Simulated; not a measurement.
Task: Charge is removed step by step from the 5p down level of Hf+, starting from [Kr] 4d10 4f14 5s2 5p(up 3, down 3) 5d1 6s2. All-electron calculation, scalar-relativistic Kohn-Sham, LDA (Slater exchange, Perdew-Wang correlation), spin-polarised, spherical densities, point nucleus; open shells are filled with parallel spins first (spin-orbit coupling, left out, can overturn this in heavy ions). Program: a radial shooting solver on a logarithmic mesh with Libxc functionals. At the starting occupation the eigenvalue is -44.688 eV. Estimate the energy to remove one whole electron from this level, the eigenvalue at the end, and how far E(n) bends from a straight line.

Result: Delta-SCF 51.043 eV; final eigenvalue -57.701 eV; the deviation from the straight line is -1.627 eV at 0.5 electron removed, the largest on the grid computed. Slater's transition state (half an electron removed) gives 51.039 eV. Integrating minus the eigenvalue over the occupation (Janak's theorem) gives 51.091 eV. In this scalar-relativistic scheme the density is built from large components alone, so the theorem holds only approximately. The mean slope of the eigenvalue, de/dn, is 13.0 eV per electron.

Run times: 9 timed runs behind this took 0.31 to 0.33 s of wall time each (median 0.32 s), on one thread of Arm Neoverse V2. The hosts were shared with other jobs, which can slow a run.
